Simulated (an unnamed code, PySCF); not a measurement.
This singlet lies 1.52 eV below the relaxed triplet at the level frozen-core CCSD(T)/cc-pVTZ // PBE0-D3(BJ)/def2-TZVP (unnamed code).

Method: PySCF with PBE0-D3(BJ)/def2-TZVP.

```python
import json, numpy as np
from pyscf import gto, dft
from fastk import lowrank_exchange
atoms = """
C      0.799635    -0.531289     0.042536
N     -0.410536    -0.053006    -0.001915
H      1.480820     0.341233    -0.002570
H     -0.671296     0.929698    -0.065194
H     -1.198624    -0.686634     0.027140
"""
def scf(charge, spin, dm0=None):
    mol = gto.M(atom=atoms, basis='def2-tzvp', ecp={}, charge=charge, spin=spin, verbose=4, max_memory=1680)
    mf = dft.KS(mol, xc='pbe0').density_fit(auxbasis="def2-universal-jkfit")
    mf.disp = 'd3bj'
    mf.grids.level = 3
    mf.conv_tol = 1e-8
    mf.max_cycle = 60
    mf.kernel(dm0)
    if not mf.converged:
        mf = mf.newton().run(mf.mo_coeff, mf.mo_occ).undo_soscf()
    return mf
mf = scf(0, 0)
lowrank_exchange(mf)  # same exchange matrices as the stock routine, built faster for response steps
e, occ = np.ravel(mf.mo_energy), np.ravel(mf.mo_occ)
ev = 27.211386245988
occupied, empty = np.sort(e[occ > 0]) * ev, np.sort(e[occ == 0]) * ev
print("highest occupied levels (eV):", np.round(occupied[-6:], 3))
print("lowest empty levels (eV):", np.round(empty[:6], 3))
res = dict(converged=bool(mf.converged), energy=mf.e_tot, dispersion=float(mf.get_dispersion()) if mf.do_disp() else 0.0, nlc=bool(mf.do_nlc()), nao=mf.mol.nao, cycles=mf.cycles,
           occupied=occupied[-8:].tolist(), empty=empty[:8].tolist(), dipole=mf.dip_moment().tolist(), s2=float(mf.spin_square()[0]),
           mulliken=mf.mulliken_pop(verbose=3)[1].tolist(), meta_lowdin=mf.mulliken_meta(verbose=3)[1].tolist())
mf.grids = dft.gen_grid.Grids(mf.mol).set(level=1).build()  # coarser grid for the response steps
res["stable_to_uks"] = bool(mf.stability(internal=False, external=True, return_status=True)[3])
json.dump(res, open("result.json", "w"))
```

Output (fastk is a local helper that only speeds up exchange builds; the second block of atomic charges is the meta-Löwdin one):

```
nuclear repulsion = 32.9970021903494
number of shells = 34
number of NR pGTOs = 116
number of NR cGTOs = 80
basis = def2-tzvp
ecp = {}

******** <class 'pyscf.df.df_jk.DFRKS'> ********
method = DFRKS
initial guess = minao
damping factor = 0
level_shift factor = 0
DIIS = <class 'pyscf.scf.diis.CDIIS'>
diis_start_cycle = 1
diis_space = 8
diis_damp = 0
SCF conv_tol = 1e-08
SCF conv_tol_grad = None
SCF max_cycles = 60
direct_scf = False
XC library pyscf.dft.libxc version 7.1.2
    S. Lehtola, C. Steigemann, M. J. T. Oliveira, and M. A. L. Marques,  SoftwareX 7, 1–5 (2018)
XC functionals = pbe0
    C. Adamo and V. Barone,  J. Chem. Phys. 110, 6158 (1999)
    M. Ernzerhof and G. E. Scuseria,  J. Chem. Phys. 110, 5029 (1999)
radial grids:
    Treutler-Ahlrichs [JCP 102, 346 (1995); DOI:10.1063/1.469408] (M4) radial grids

becke partition: Becke, JCP 88, 2547 (1988); DOI:10.1063/1.454033
grids dens level: 3
symmetrized grids: False
small_rho_cutoff = 0
Initial guess from minao.
tot grids = 57448
******** <class 'pyscf.df.df.DF'> ********
auxbasis = def2-universal-jkfit
Calc dispersion correction with DFTD3.
Parameters: xc=pbe0, version=d3bj, atm=False
init E= -94.5985391241982
  HOMO = -0.242451810114172  LUMO = -0.0846684121151213  gap/eV = 4.29350
cycle= 1 E= -94.4765552378466  delta_E= 0.122  |g|= 0.245  |ddm|= 1.53
  HOMO = -0.159563092000404  LUMO = 0.0188180369275497  gap/eV = 4.85400
cycle= 2 E= -94.4752945006766  delta_E= 0.00126  |g|= 0.269  |ddm|= 0.748
  HOMO = -0.218448294369466  LUMO = -0.014176367420319  gap/eV = 5.55852
cycle= 3 E= -94.4953198552563  delta_E= -0.02  |g|= 0.0505  |ddm|= 0.392
  HOMO = -0.219031135597152  LUMO = -0.0152210945630777  gap/eV = 5.54595
cycle= 4 E= -94.4956874633776  delta_E= -0.000368  |g|= 0.0247  |ddm|= 0.0308
  HOMO = -0.21869910621648  LUMO = -0.0132907426373166  gap/eV = 5.58945
cycle= 5 E= -94.4958098653879  delta_E= -0.000122  |g|= 0.00237  |ddm|= 0.0149
  HOMO = -0.218779233075058  LUMO = -0.0134455130990503  gap/eV = 5.58742
cycle= 6 E= -94.4958115187596  delta_E= -1.65e-06  |g|= 0.000405  |ddm|= 0.00247
  HOMO = -0.218785331247826  LUMO = -0.0134438807398709  gap/eV = 5.58763
cycle= 7 E= -94.4958115613951  delta_E= -4.26e-08  |g|= 6.4e-05  |ddm|= 0.000603
  HOMO = -0.218787005581998  LUMO = -0.0134409560652067  gap/eV = 5.58775
cycle= 8 E= -94.4958115623398  delta_E= -9.45e-10  |g|= 9.7e-06  |ddm|= 9.27e-05
  HOMO = -0.218789724222884  LUMO = -0.0134431425453378  gap/eV = 5.58777
Extra cycle  E= -94.4958115623297  delta_E= 1.01e-11  |g|= 1.24e-05  |ddm|= 2.38e-05
converged SCF energy = -94.4958115623297
highest occupied levels (eV): [-26.471 -18.101 -15.538 -11.987 -10.208  -5.954]
lowest empty levels (eV): [-0.366  0.759  2.012  3.463  5.619  6.666]
Calc dispersion correction with DFTD3.
Parameters: xc=pbe0, version=d3bj, atm=False
Dipole moment(X, Y, Z, Debye): -2.56968,  2.46878, -0.18307
 ** Mulliken atomic charges  **
charge of    0C =     -0.27146
charge of    1N =     -0.30850
charge of    2H =      0.09330
charge of    3H =      0.22352
charge of    4H =      0.26314
 ** Mulliken atomic charges  **
charge of    0C =     -0.31216
charge of    1N =     -0.25555
charge of    2H =      0.09310
charge of    3H =      0.21877
charge of    4H =      0.25584
tot grids = 17720
rhf_real2complex: lowest eigs of H = [0.1090215  0.19432313 0.23785981]
<class 'pyscf.df.df_jk.DFRKS'> wavefunction is stable in the real -> complex stability analysis
rhf_external: lowest eigs of H = [0.03866429 0.16622369 0.17098281]
<class 'pyscf.df.df_jk.DFRKS'> wavefunction is stable in the RHF/RKS -> UHF/UKS stability analysis
```

Cost: very roughly 5 core-seconds.
